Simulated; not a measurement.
Cost and result up the ladder for Ru(C5H4Me)(CO)2(SiH3) (C₈H₁₀O₂RuSi) (22 atoms). Charge 0, multiplicity 1. Geometry: PBE0-D4/def2-SVP.

```xyz
22

Ru   -0.523    0.348    0.285
C     1.319   -0.998    0.257
C     2.535   -0.870    1.114
C     0.173   -1.795    0.523
C    -0.719   -1.705   -0.598
C    -0.113   -0.860   -1.569
C     1.127   -0.401   -1.039
H     2.996    0.122    1.014
H     3.287   -1.621    0.821
H     2.295   -1.030    2.174
H     0.010   -2.388    1.422
H    -1.673   -2.218   -0.703
H    -0.524   -0.611   -2.547
H     1.835    0.251   -1.548
C     0.196    1.892    1.020
O     0.679    2.835    1.464
C    -1.980    0.418    1.433
O    -2.882    0.422    2.145
Si   -1.786    1.799   -1.142
H    -2.897    1.064   -1.841
H    -0.926    2.379   -2.230
H    -2.429    2.967   -0.454
```

The program on 4 threads of Arm Neoverse V2 on a shared host. Times are rough, and most runs start from the orbitals of an earlier one. PBE0-D4/def2-TZVP serves as the yardstick here, not as an exact answer. Differences are given only for rows in sets of like size (and for xTB, whose basis is part of the method), since another set adds its own error. Binding counts from free atoms at the same level (Ru quintet, C triplet, H doublet, O triplet, Si triplet; other spins of the atoms weren't run), without zero-point energy or a counterpoise term.

In the def2 sets Ru takes a core potential; there is no spin–orbit coupling. Correlated methods freeze 15 core orbitals; core or outer-core shells of Ru are correlated, in sets that lack core-valence functions. The rows differ in basis, and correlated rows in double-zeta sets carry the largest basis error.

Correlated methods converge slowly with the basis, most of all in double-zeta sets.

```tsv
level	functions	binding energy per atom (eV)	difference from PBE0-D4/def2-TZVP (eV)	remarks
r2SCAN-D4/def2-TZVP	447	4.78	0.01	–
MP2/def2-SVP	239	4.75	–	test for broken spin undecided
BHLYP-D4/def2-TZVP (with forces)	447	4.48	-0.28	–
PBE-D4/def2-TZVP	447	4.92	0.15	–
PBE0-D4/def2-SVP	239	4.82	–	–
PBE-D4/def2-SVP	239	4.97	–	–
PBE0-D4/def2-TZVP	447	4.77	0.00	–
r2SCANh-D4/def2-TZVP	447	4.72	-0.04	–
```

Q: Estimate how long each takes.

A: PBE-D4/def2-SVP 4.3 s; MP2/def2-SVP 7 s; PBE0-D4/def2-SVP 7.5 s; PBE-D4/def2-TZVP 10 s; r2SCAN-D4/def2-TZVP 19 s; PBE0-D4/def2-TZVP 22 s; r2SCANh-D4/def2-TZVP 29 s; BHLYP-D4/def2-TZVP (with forces) 36 s. On shared hardware such times vary by a factor of up to 3.
